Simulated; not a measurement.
Born–Oppenheimer molecular dynamics of CH$_{5}$BClFOSi (11 atoms, charge 0, multiplicity 1). It starts from a relaxed structure.

Computed with RKS B3LYP-D4/STO-3G.

```json
{"ensemble": "NVE (velocity Verlet)", "time step": "0.5 fs", "steps asked": "266", "starting velocities drawn for": "300 K", "masses": "H 3.016 u", "seed": "745987"}
```

Frames 1 fs apart, positions in Å, forces in eV/Å.

Velocities at 70 fs (Å/ps):

```
F -1.68 0.49 1.46
C 2.14 -3.00 0.59
O 4.56 0.07 -1.20
Si 1.20 0.44 -0.98
B -3.11 2.91 -3.50
Cl -2.13 -2.42 0.54
H -4.56 2.50 -6.65
H -5.93 4.24 9.48
H 5.68 11.21 0.18
H 2.40 2.24 4.29
H 5.36 2.18 2.94
```

```xyz
11
Properties=species:S:1:pos:R:3:forces:R:3 time_fs=70 energy_less_start_eV=0.208 T=122
F -2.385 -1.032 1.625 -0.03 0.92 -0.04
C -1.554 -0.185 0.842 -1.97 -1.26 -0.77
O -0.749 -1.167 0.148 0.60 0.16 -0.36
Si 0.339 -0.367 -0.912 1.13 -0.78 -0.69
B 1.782 0.631 -0.041 -0.41 0.67 0.12
Cl 3.160 1.398 -0.875 -0.17 -0.26 0.08
H -2.172 0.462 0.109 0.23 -0.50 0.60
H -0.988 0.505 1.472 0.80 0.79 0.94
H -0.339 0.447 -1.874 -0.36 0.39 -0.23
H 1.020 -1.416 -1.643 -0.25 -0.18 -0.04
H 1.672 0.859 1.097 0.43 0.06 0.40
11
Properties=species:S:1:pos:R:3:forces:R:3 time_fs=71 energy_less_start_eV=0.190 T=137
F -2.386 -1.032 1.626 0.01 0.89 -0.10
C -1.553 -0.188 0.842 -1.98 -0.89 -0.72
O -0.744 -1.167 0.147 0.51 0.18 -0.26
Si 0.341 -0.367 -0.913 1.05 -0.61 -0.73
B 1.778 0.635 -0.044 -0.39 0.67 0.39
Cl 3.158 1.395 -0.875 -0.11 -0.21 0.02
H -2.176 0.464 0.103 0.39 -0.65 0.76
H -0.993 0.510 1.482 0.66 0.56 0.70
H -0.334 0.459 -1.874 -0.33 0.29 -0.17
H 1.022 -1.414 -1.639 -0.21 -0.24 -0.11
H 1.678 0.862 1.101 0.40 0.02 0.21
11
Properties=species:S:1:pos:R:3:forces:R:3 time_fs=72 energy_less_start_eV=0.168 T=156
F -2.388 -1.030 1.627 0.02 0.83 -0.14
C -1.553 -0.193 0.842 -1.79 -0.45 -0.50
O -0.739 -1.166 0.145 0.40 0.19 -0.16
Si 0.343 -0.367 -0.914 0.93 -0.41 -0.79
B 1.774 0.638 -0.047 -0.36 0.66 0.67
Cl 3.156 1.393 -0.874 -0.04 -0.16 -0.05
H -2.179 0.463 0.100 0.47 -0.74 0.84
H -0.995 0.518 1.496 0.44 0.23 0.36
H -0.330 0.472 -1.875 -0.28 0.18 -0.08
H 1.023 -1.413 -1.635 -0.17 -0.29 -0.17
H 1.686 0.864 1.105 0.36 -0.02 0.02
11
Properties=species:S:1:pos:R:3:forces:R:3 time_fs=73 energy_less_start_eV=0.150 T=171
F -2.390 -1.029 1.629 0.01 0.73 -0.16
C -1.555 -0.197 0.841 -1.45 0.00 -0.18
O -0.734 -1.166 0.144 0.28 0.19 -0.06
Si 0.345 -0.367 -0.916 0.80 -0.19 -0.85
B 1.771 0.643 -0.050 -0.31 0.63 0.91
Cl 3.153 1.390 -0.874 0.03 -0.11 -0.11
H -2.180 0.460 0.099 0.49 -0.76 0.83
H -0.996 0.525 1.510 0.19 -0.15 -0.03
H -0.327 0.485 -1.876 -0.21 0.04 0.01
H 1.024 -1.412 -1.631 -0.13 -0.34 -0.23
H 1.694 0.866 1.109 0.31 -0.05 -0.14
11
Properties=species:S:1:pos:R:3:forces:R:3 time_fs=74 energy_less_start_eV=0.138 T=181
F -2.391 -1.027 1.630 -0.02 0.62 -0.16
C -1.558 -0.202 0.841 -1.02 0.37 0.18
O -0.728 -1.166 0.142 0.15 0.19 0.04
Si 0.347 -0.367 -0.918 0.66 0.03 -0.91
B 1.766 0.648 -0.051 -0.25 0.59 1.10
Cl 3.151 1.388 -0.873 0.08 -0.06 -0.17
H -2.180 0.455 0.101 0.44 -0.71 0.75
H -0.997 0.533 1.524 -0.05 -0.49 -0.40
H -0.324 0.499 -1.877 -0.15 -0.09 0.11
H 1.024 -1.413 -1.629 -0.10 -0.37 -0.27
H 1.704 0.868 1.113 0.25 -0.07 -0.27
11
Properties=species:S:1:pos:R:3:forces:R:3 time_fs=75 energy_less_start_eV=0.133 T=186
F -2.393 -1.025 1.631 -0.08 0.49 -0.14
C -1.561 -0.206 0.840 -0.54 0.62 0.53
O -0.723 -1.165 0.141 0.01 0.19 0.14
Si 0.349 -0.367 -0.920 0.52 0.23 -0.95
B 1.762 0.653 -0.052 -0.18 0.54 1.22
Cl 3.149 1.385 -0.873 0.14 -0.02 -0.23
H -2.179 0.448 0.106 0.33 -0.59 0.59
H -0.998 0.539 1.537 -0.25 -0.77 -0.71
H -0.322 0.512 -1.877 -0.08 -0.22 0.19
H 1.024 -1.415 -1.627 -0.06 -0.39 -0.31
H 1.714 0.870 1.116 0.19 -0.08 -0.34
11
Properties=species:S:1:pos:R:3:forces:R:3 time_fs=76 energy_less_start_eV=0.131 T=188
F -2.395 -1.022 1.632 -0.15 0.35 -0.11
C -1.565 -0.210 0.840 -0.04 0.74 0.84
O -0.717 -1.164 0.139 -0.12 0.19 0.23
Si 0.352 -0.367 -0.923 0.40 0.40 -0.97
B 1.757 0.659 -0.052 -0.10 0.47 1.26
Cl 3.147 1.383 -0.873 0.18 0.02 -0.27
H -2.176 0.438 0.112 0.16 -0.41 0.38
H -0.999 0.542 1.548 -0.38 -0.96 -0.93
H -0.321 0.524 -1.877 -0.02 -0.34 0.26
H 1.024 -1.419 -1.626 -0.04 -0.37 -0.33
H 1.725 0.872 1.118 0.12 -0.08 -0.35
11
Properties=species:S:1:pos:R:3:forces:R:3 time_fs=77 energy_less_start_eV=0.129 T=189
F -2.397 -1.019 1.633 -0.22 0.19 -0.05
C -1.569 -0.213 0.840 0.44 0.73 1.08
O -0.712 -1.164 0.138 -0.25 0.19 0.32
Si 0.355 -0.367 -0.926 0.30 0.52 -0.97
B 1.753 0.666 -0.050 -0.01 0.38 1.22
Cl 3.145 1.380 -0.872 0.21 0.06 -0.31
H -2.173 0.428 0.120 -0.04 -0.19 0.12
H -1.002 0.543 1.555 -0.45 -1.06 -1.07
H -0.319 0.535 -1.877 0.02 -0.43 0.31
H 1.024 -1.423 -1.627 -0.04 -0.34 -0.33
H 1.736 0.873 1.119 0.04 -0.07 -0.30
11
Properties=species:S:1:pos:R:3:forces:R:3 time_fs=78 energy_less_start_eV=0.126 T=192
F -2.398 -1.016 1.634 -0.31 0.03 0.02
C -1.573 -0.215 0.841 0.87 0.61 1.23
O -0.706 -1.163 0.137 -0.37 0.19 0.40
Si 0.358 -0.367 -0.929 0.22 0.60 -0.93
B 1.748 0.672 -0.047 0.08 0.28 1.10
Cl 3.143 1.377 -0.872 0.24 0.10 -0.34
H -2.170 0.416 0.128 -0.26 0.06 -0.16
H -1.006 0.540 1.559 -0.46 -1.05 -1.12
H -0.317 0.545 -1.875 0.05 -0.50 0.32
H 1.023 -1.428 -1.628 -0.04 -0.28 -0.32
H 1.747 0.874 1.118 -0.03 -0.04 -0.20
11
Properties=species:S:1:pos:R:3:forces:R:3 time_fs=79 energy_less_start_eV=0.120 T=197
F -2.401 -1.014 1.635 -0.39 -0.12 0.10
C -1.576 -0.218 0.844 1.20 0.41 1.25
O -0.701 -1.162 0.136 -0.47 0.19 0.46
Si 0.361 -0.366 -0.932 0.16 0.62 -0.86
B 1.743 0.679 -0.044 0.17 0.17 0.91
Cl 3.141 1.375 -0.872 0.25 0.13 -0.36
H -2.168 0.405 0.135 -0.45 0.30 -0.42
H -1.012 0.533 1.560 -0.39 -0.95 -1.06
H -0.315 0.554 -1.872 0.07 -0.54 0.31
H 1.023 -1.435 -1.630 -0.05 -0.19 -0.29
H 1.759 0.875 1.117 -0.09 -0.01 -0.04
11
Properties=species:S:1:pos:R:3:forces:R:3 time_fs=80 energy_less_start_eV=0.112 T=204
F -2.403 -1.011 1.636 -0.47 -0.28 0.19
C -1.578 -0.219 0.847 1.39 0.17 1.11
O -0.696 -1.161 0.135 -0.54 0.18 0.51
Si 0.364 -0.365 -0.936 0.13 0.60 -0.76
B 1.739 0.686 -0.040 0.25 0.05 0.68
Cl 3.139 1.372 -0.872 0.26 0.16 -0.38
H -2.167 0.395 0.141 -0.59 0.49 -0.62
H -1.018 0.524 1.558 -0.25 -0.76 -0.91
H -0.313 0.560 -1.868 0.06 -0.55 0.27
H 1.022 -1.442 -1.634 -0.07 -0.09 -0.24
H 1.770 0.876 1.117 -0.15 0.03 0.14
11
Properties=species:S:1:pos:R:3:forces:R:3 time_fs=81 energy_less_start_eV=0.103 T=212
F -2.405 -1.008 1.637 -0.53 -0.42 0.28
C -1.579 -0.221 0.851 1.38 -0.08 0.78
O -0.692 -1.159 0.135 -0.59 0.16 0.54
Si 0.367 -0.365 -0.940 0.10 0.53 -0.62
B 1.734 0.694 -0.035 0.32 -0.06 0.44
Cl 3.137 1.370 -0.872 0.27 0.18 -0.38
H -2.168 0.387 0.145 -0.65 0.60 -0.71
H -1.026 0.512 1.552 -0.04 -0.47 -0.65
H -0.311 0.565 -1.863 0.04 -0.53 0.21
H 1.021 -1.449 -1.638 -0.09 0.02 -0.20
H 1.780 0.877 1.116 -0.21 0.07 0.32
```

Of the whole run (133 fs, mean temperature of the second half 157 K): The conserved energy stayed within 0.071 meV per atom of its start (net change 0.017 meV per atom), so the integration is sound. Over the second half the temperature averaged 0.52 of the 300 K drawn at the start: a run that starts near a minimum puts about half its kinetic energy into the potential. A run of 0.13 ps of so small a system gives no equilibrium averages. Limits of this set-up: minimal basis.

Time of the run: 8.9 min on 1 thread of Arm Neoverse V1 (shared host), peak memory 0.1 GiB.
